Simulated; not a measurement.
Ionisation ladder of nickel, from Ni22+ to Ni27+. Each ion is in the ground configuration listed by NIST, and IE = E(next ion) - E(this ion), with E = 0 for the bare nucleus. All-electron calculation, scalar-relativistic Kohn-Sham, PBE, spin-unpolarised, spherical densities, point nucleus. Program: a radial shooting solver on a logarithmic mesh with Libxc functionals.

| species | configuration | IE, Delta-SCF (eV) | -e(HOMO) (eV) | HOMO | <r> HOMO (bohr) | IE, NIST (eV) | kind | error (eV) |
|---|---|---|---|---|---|---|---|---|
| Ni22+ | [He] 2s2 2p2 | 1997.8 | 1940.0 | 2p | 0.197 | 2008 | semi-emp. | -10.3 |
| Ni23+ | [He] 2s2 2p1 | 2114.9 | 2056.3 | 2p | 0.194 | 2131 | semi-emp. | -15.6 |
| Ni24+ | [He] 2s2 | 2300.3 | 2251.2 | 2s | 0.223 | 2296 | semi-emp. | +4.7 |
| Ni25+ | [He] 2s1 | 2396.1 | 2349.1 | 2s | 0.221 | 2399.3 | theory | -3.1 |
| Ni26+ | [He] | 10336.6 | 10123.7 | 1s | 0.0536 | 10288.9 | theory | +47.7 |
| Ni27+ | 1s1 | 10736.2 | 10546.8 | 1s | 0.0530 | 10775.4 | theory | -39.2 |

Reference values: NIST Atomic Spectra Database (exp. = measured, semi-emp. = semi-empirical, theory = theoretical value adopted there). Errors are taken from the NIST values before rounding. The ionisation energy per charge of the ion left behind rises most, in proportion, at Ni26+ ([He]), from 92.158 to 382.84 eV. Against the entries that are not theoretical the mean signed error is -0.3 % and the largest -0.7 %. Spin polarisation and multiplet splitting are left out, so open shells lie too high by an amount that depends on their filling.

Beside tabulated values, note that spin-unpolarised runs miss the spin-polarisation part of the exchange energy of open shells.

Run times: 6 timed runs behind this needed 0.01 to 0.04 s of wall time each (median 0.03 s), on one thread (processor not recorded).
